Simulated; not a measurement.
A set of 12 reactions (group exchange), with CCSD(T)/CBS values in kJ/mol:

| reaction | ΔE |
| --- | --- |
| `[CH3][Al]([Cl])[BH]O` + `CSC=N` → `CSC(=N)BO` + `[CH3][AlH][Cl]` | -49.8 |
| `C=NCF` + `CC(F)(F)CF` → `FCCC(F)(F)CF` + `C=N` | 14.5 |
| `O[SiH](F)[AlH2]` + `CCC(O)(F)F` → `F[SiH](F)[AlH2]` + `CCC(O)(O)F` | -29.3 |
| `O/C(S)=[CH]/[AlH2]` + `[SiH3]Cl` → `[AlH2][SiH2]Cl` + `C=C(O)S` | 28.3 |
| `[BH2][AlH][BH]O` + GeH₄ → `O[BH][GeH3]` + `[BH2][AlH2]` | -25.4 |
| `CC(C)CB(Cl)Cl` + `C[CH](C)[InH2]` → `C[CH](C)[InH][CH](C)C` + `CB(Cl)Cl` | -8.0 |
| `B[SiH](C)CO` + `B1C=C1` → `OCB1C=C1` + `B[SiH2]C` | -12.9 |
| `FBN[CH2][SnH3]` + `CC1(F)C=N1` → `FBC1(F)C=N1` + `CN[CH2][SnH3]` | 176.9 |
| `OC(O)[SeH]` + `[F][GaH2]` → `[F][GaH][SeH]` + `OCO` | -165.4 |
| `F[B](F)[SnH3]` + `N=C(O)S` → `OB(F)F` + `N=[C](S)[SnH3]` | -142.7 |
| `O[SiH2]OC[SiH3]` + `C=O` → `O=CC[SiH3]` + `O[SiH2]O` | -111.2 |
| `B[SiH2]CCl` + `C=CC[SiH3]` → `B[SiH2]C[SiH3]` + `C=CCCl` | -18.9 |

Calculated with an electronic-structure code (gas phase, PBE0-D4/def2-TZVP geometries, no zero-point term in ΔE). CCSD(T)/CBS adds triple-zeta CCSD(T) − MP2 to the extrapolated MP2 energy (def2 sets, frozen cores). This one scheme is used for every species. Functionals use def2-TZVPP. B3LYP here is the variant with VWN-RPA as its local correlation; programs differ in this. def2 core potentials past Kr. For Ga, Ge, In, Se, Sn outer-core shells are correlated without core-valence functions, which leaves a few kJ/mol of doubt a bond. Scalar relativity is left out up to krypton. One conformer a species, not always the lowest. Close contacts that the SMILES don't draw, and that count in the energies: Cl···B 2.22 Å in `B[SiH2]CCl`.

Q: Give the mean, mean absolute and largest difference (level minus CCSD(T)/CBS, kJ/mol) for: PBE-D4, PBE0-D4, ωB97X-V, ωB97M-V, PBE, r2SCAN, PBE0, B3LYP, HF/def2-TZVPP, SCS-MP2/def2-TZVPP, CCSD(T)/def2-TZVPP, MP2/def2-QZVPP, HF/CBS(def2), CCSD/CBS(def2). (Estimate.)

A: the program gave:
```
             level  mean  mean absolute  largest
            PBE-D4   5.7            8.3     23.0
           PBE0-D4   4.2            6.0     18.4
           ωB97X-V   4.1            4.6     19.5
           ωB97M-V   3.9            4.3     13.3
               PBE   5.3            8.8     26.2
            r2SCAN   4.2            5.8     14.9
              PBE0   3.9            6.7     21.2
             B3LYP   2.8            5.2     14.2
     HF/def2-TZVPP  -0.6            9.3    -36.8
SCS-MP2/def2-TZVPP   0.5            2.2      9.7
CCSD(T)/def2-TZVPP   0.9            1.7      4.2
    MP2/def2-QZVPP  -0.1            3.7     12.4
      HF/CBS(def2)  -0.6            9.2    -37.4
    CCSD/CBS(def2)  -0.6            1.7     -6.7
```

The largest T1 diagnostic in the set is 0.015, for `C=O` (customary mark 0.02).

CCSD(T)/CBS is a level of theory with its own doubt, and the functionals carry their triple-zeta basis error, so these figures describe this set and don't rank the functionals.

Wall times of runs on species here (4 to 22 atoms): PBE-D4/def2-TZVPP single point (48 runs), 0.4 to 8.5 s each on 2 to 4 threads, plus one NVIDIA H100 GPU for 4 of the runs; wB97X-V/def2-TZVPP single point (48 runs), 0.95 to 25 s each on 2 to 4 threads, plus one NVIDIA H100 GPU for 4 of the runs; wB97M-V/def2-TZVPP single point (48 runs), 1.2 to 26 s each on 2 to 4 threads, plus one NVIDIA H100 GPU for 4 of the runs; MP2/def2-QZVPP single point (38 runs), 4.9 to 57 s each on 2 to 4 threads, plus one NVIDIA H100 GPU for 5 of the runs; PBE0-D4/def2-TZVP relaxation (48 runs), 2.5 s to 4.6 min each on 2 to 4 threads, plus one NVIDIA H100 GPU for 4 of the runs; PBE0-D4/def2-TZVP vibrational analysis (38 runs), 4 s to 10 min each on 2 to 4 threads, plus one NVIDIA H100 GPU for 2 of the runs. They ran on various AMD EPYC, Arm Neoverse and Intel Xeon processors (where recorded). Some hosts and some GPUs were shared with other jobs. The program was a development build.
